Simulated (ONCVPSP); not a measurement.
# What one change does to a pseudopotential (Np, ONCV)

neptunium (Np), optimised norm-conserving Vanderbilt (ONCV), made with ONCVPSP 4.0.1 (LDA (Perdew-Zunger), scalar-relativistic). Core [Xe] 4f14 5d10, reference 5f4 6s2 6p6 6d1 7s1.75 7p0.25. Waves: 6s+7s: rc 2.40 bohr, ncon 5, nbas 10, qcut 5.5 1/bohr, 2 projectors; 6p+7p: rc 2.70 bohr, ncon 3, nbas 6, qcut 5.5 1/bohr, 2 projectors; 6d: rc 3.35 bohr, ncon 4, nbas 8, qcut 4.3 1/bohr, 3 projectors, debl 3 Ha; 5f: rc 1.90 bohr, ncon 5, nbas 9, qcut 10.2 1/bohr, 2 projectors, debl 1.6 Ha. Local part: polynomial inside 1.50 bohr (lpopt 5, dvloc0 0 Ha). Core correction: polynomial model core, fcfact 0.55.

All-electron outer shells of the reference configuration (LDA (Perdew-Zunger), scalar-relativistic, ld1.x):

```
shell  level (eV)  outermost node (bohr)  outermost maximum (bohr)
   5p     -217.69                   0.40                      0.69
   5d     -105.05                   0.42                      0.78
   6s      -50.56                   0.76                      1.31
   6p      -24.50                   0.87                      1.58
   5f       -4.78                   0.43                      1.02
   7s       -4.72                   1.71                      3.38
   6d       -2.72                   1.05                      2.35
   7p       -1.41                   2.17                      4.85
```

Change: d: debl 1.

Cutoffs: the cutoffs (Ha) at which the residual kinetic energy of the hardest occupied pseudo-wave falls to 1 and 0.1 mHa per electron; they do not see the model core or the augmentation charge, which bear on the density cutoff. Errors are all-electron minus pseudo energies relative to the spin-unpolarised reference configuration.

**Question.** How do hardness, ghosts and transferability respond?

**Answer.** The potential gets neither clearly harder nor softer (39 Ha and 43 Ha → 39 Ha and 43 Ha); both files keep a bound ghost (s); the errors of the 3 common tests hardly move; the range in which the d phases agree narrows (upper end at the end of the scan → 3.7).

| quantity | base | changed |
| --- | --- | --- |
| cutoff, loose | 39 Ha | 39 Ha |
| cutoff, tight | 43 Ha | 43 Ha |
| bound ghosts | s | s |
| GHOST(+) flags under 300 eV | p at 64.0 eV, d at 211.7 eV | p at 64.0 eV |
| tests with a reliable result | 3 of 4 | 3 of 4 |
| error for 5f4 6s2 6p6 6d1 7s2 7p0, meV [ΔE -0.82 eV] | +0.4 | +0.4 |
| error for 5f4 6s2 6p6 6d1 7s1 7p0, meV [ΔE 6.23 eV] | -3.6 | -3.6 |
| error for 5f4 6s2 6p6 6d1 7s0 7p0, meV [ΔE 18.78 eV] | -10 | -11 |
| s: phases at 2.43 bohr within 0.05 rad from the reference energy up to (Ha; the scan ends near 5) | 5.0 | 5.0 |
| p: phases at 2.74 bohr within 0.05 rad from the reference energy up to (Ha; the scan ends near 5) | 2.2 | 2.2 |
| d: phases at 3.40 bohr within 0.05 rad from the reference energy up to (Ha; the scan ends near 5) | to the end of the scan | 3.7 |
| f: phases at 1.93 bohr within 0.05 rad from the reference energy up to (Ha; the scan ends near 5) | to the end of the scan | to the end of the scan |
| rms error of d²Exc/dni dnj with the model core, mHa | 0.71 | 0.71 |

 A true bound ghost makes a file unfit for plane-wave use even where its test errors are small: the radial tests pick states by their node count and pass the ghost by.

The phases are scanned on a grid, which can step over a narrow ghost, so a range of agreement may be shorter than given.

Timing: of two timed runs behind this, the shorter took 10 s of wall time and the longer 11 s, on one thread (processor not recorded).
